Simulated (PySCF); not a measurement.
One ligand changed at a time: L-Cu-X. All species are isolated molecules in the gas phase. One relaxed conformer stands for each flexible species; it need not be the lowest. Multiplicities are imposed; where one is given, others were not computed.

B3LYP has the VWN-RPA correlation part, as in Gaussian. 

A: L = NH3, X = Cl
B: L = H2O, X = CN ([Cu(H2O)(CN)])
C: L = CNH, X = CN ([Cu(CNH)(CN)])
D: L = CO, X = CH3 ([Cu(CO)(CH3)])
E: L = C2H4, X = OH ([Cu(C2H4)(OH)])
F: L = CNH, X = CH3

Problem. Put the candidates in order of HOMO–LUMO gap, lowest first, for B3LYP-D3(BJ)/def2-TZVP // TPSS-D3(BJ)/def2-SVP in PySCF.

Solution. D (3.94 eV), F (4.32 eV), E (4.74 eV), A (5.05 eV), B (5.27 eV), C (5.37 eV)
